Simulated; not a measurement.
The numbers below are computed, except where a source is named.
Species: Rn IV. Configuration: [Xe] 4f12 5d10 6s2 6p5 (not the ground configuration).

Level of theory: scalar-relativistic Kohn-Sham, PBE, spin-polarised, spherical densities, point nucleus; open shells are filled with parallel spins first (spin-orbit coupling, left out, can overturn this in heavy ions) (a radial shooting solver on a logarithmic mesh with Libxc functionals).

Energy parts (hartree):
total: -23537.1315
kinetic: 27019.4379
electron-nucleus: -58870.1084
Hartree: 8729.2329
exchange-correlation: -415.6939

Orbitals (lengths in bohr, moments of r in powers of bohr; <r^-3> diverges for s and p1/2; r(max) is where P^2 peaks):
1s up: occ. 1; eigenvalue (hartree) -3628.433; <r^4> 2.776e-07; r(max) 0.009115
1s down: occ. 1; eigenvalue (hartree) -3628.432; <r^4> 2.776e-07; r(max) 0.009115
2s up: occ. 1; eigenvalue (hartree) -663.3062; <r^4> 0.00003928; r(max) 0.05339
2s down: occ. 1; eigenvalue (hartree) -663.3027; <r^4> 0.00003928; r(max) 0.05339
2p up: occ. 3; eigenvalue (hartree) -562.6485; <r^-3> 35860; <r^4> 0.00003378; r(max) 0.04491
2p down: occ. 3; eigenvalue (hartree) -562.6450; <r^-3> 35860; <r^4> 0.00003378; r(max) 0.04491
3s up: occ. 1; eigenvalue (hartree) -165.2543; <r^4> 0.001397; r(max) 0.1507
3s down: occ. 1; eigenvalue (hartree) -165.1796; <r^4> 0.001395; r(max) 0.1507
3p up: occ. 3; eigenvalue (hartree) -136.8063; <r^-3> 8472; <r^4> 0.001598; r(max) 0.1519
3p down: occ. 3; eigenvalue (hartree) -136.7285; <r^-3> 8478; <r^4> 0.001596; r(max) 0.1519
3d up: occ. 5; eigenvalue (hartree) -109.6090; <r^-3> 994.0; <r^4> 0.001228; r(max) 0.1240
3d down: occ. 5; eigenvalue (hartree) -109.5491; <r^-3> 994.8; <r^4> 0.001226; r(max) 0.1239
4s up: occ. 1; eigenvalue (hartree) -41.64018; <r^4> 0.02880; r(max) 0.3365
4s down: occ. 1; eigenvalue (hartree) -41.52403; <r^4> 0.02884; r(max) 0.3365
4p up: occ. 3; eigenvalue (hartree) -32.25621; <r^-3> 2182; <r^4> 0.03874; r(max) 0.3564
4p down: occ. 3; eigenvalue (hartree) -32.14634; <r^-3> 2179; <r^4> 0.03883; r(max) 0.3564
4d up: occ. 5; eigenvalue (hartree) -22.00310; <r^-3> 231.6; <r^4> 0.04932; r(max) 0.3600
4d down: occ. 5; eigenvalue (hartree) -21.89586; <r^-3> 231.0; <r^4> 0.04952; r(max) 0.3601
4f up: occ. 7; eigenvalue (hartree) -10.90042; <r^-3> 50.32; <r^4> 0.06165; r(max) 0.3164
4f down: occ. 5; eigenvalue (hartree) -10.78514; <r^-3> 50.18; <r^4> 0.06237; r(max) 0.3167
5s up: occ. 1; eigenvalue (hartree) -9.47414; <r^4> 0.5551; r(max) 0.7071
5s down: occ. 1; eigenvalue (hartree) -9.43771; <r^4> 0.5586; r(max) 0.7082
5p up: occ. 3; eigenvalue (hartree) -6.62026; <r^-3> 488.2; <r^4> 0.9068; r(max) 0.7818
5p down: occ. 3; eigenvalue (hartree) -6.59400; <r^-3> 485.3; <r^4> 0.9113; r(max) 0.7831
5d up: occ. 5; eigenvalue (hartree) -3.43152; <r^-3> 40.58; <r^4> 2.036; r(max) 0.8948
5d down: occ. 5; eigenvalue (hartree) -3.41175; <r^-3> 40.41; <r^4> 2.034; r(max) 0.8965
6s up: occ. 1; eigenvalue (hartree) -2.10911; <r^4> 14.01; r(max) 1.542
6s down: occ. 1; eigenvalue (hartree) -2.07822; <r^4> 14.05; r(max) 1.540
6p up: occ. 3; eigenvalue (hartree) -1.43429; <r^-3> 78.44; <r^4> 29.80; r(max) 1.826
6p down: occ. 2; eigenvalue (hartree) -1.40251; <r^-3> 78.11; <r^4> 30.45; r(max) 1.826

The highest occupied level is 6p down at -38.164 eV. Spin moment in Bohr magnetons: 3. Summed over all electrons, <r^2> = 52.43 bohr^2, which gives a Langevin (diamagnetic) susceptibility term of -41.5 x 10^-6 cm^3/mol. The density falls to 0.001 e/bohr^3 at r = 3.76 bohr.

Timing: the run behind this took 0.55 s of wall time on one thread (processor not recorded).
